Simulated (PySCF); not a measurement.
PySCF was given this input for Si(I)(OH)3 with one O–H bond (O4–H8) stretched far beyond its equilibrium length:
```python
from pyscf import gto, scf, mcscf
import numpy

mol = gto.M(
    atom='''
O    -0.798556   -1.629242   -1.458867
Si   -1.077721   -0.556351   -0.294339
O    -1.649844   -1.290041    1.016969
O    -2.110722    0.565731   -0.803255
I     1.054884    0.544562    0.288102
H    -0.337041   -2.440379   -1.269570
H    -2.013669   -0.782617    1.735943
H    -1.906122    1.308809   -2.334239
''',
    basis='sto-3g',
    charge=0,
    spin=0,
    verbose=4,
)

mf = scf.RHF(mol)
mf.kernel()
mc = mcscf.CASSCF(mf, 6, 4)
mc.fix_spin_(ss=0.0)
mc.kernel()
occ = numpy.linalg.eigvalsh(mc.fcisolver.make_rdm1(mc.ci, mc.ncas, mc.nelecas))[::-1]
ss = mc.fcisolver.spin_square(mc.ci, mc.ncas, mc.nelecas)[0]
print('natural occupations', occ.round(4), ' <S^2>', round(ss, 4))
```

Problem. What does this run give for the number of basis functions, SCF-reference Mulliken (on the basis functions themselves) charges in atom order, SCF-reference dipole moment, total energy, SCF-reference HOMO energy, natural occupations of the active orbitals?

Solution. 
- number of basis functions: 54
- SCF-reference Mulliken (on the basis functions themselves) charges in atom order: O1 -0.52, Si2 1.22, O3 -0.51, O4 -0.38, I5 -0.31, H6 0.21, H7 0.21, H8 0.09
- SCF-reference dipole moment: 2.25 D
- total energy: -7359.5731 Eh
- SCF-reference HOMO energy: -7.28 eV
- natural occupations of the active orbitals: 1.98, 1.68, 0.32, 0.02, 0.00, 0.00
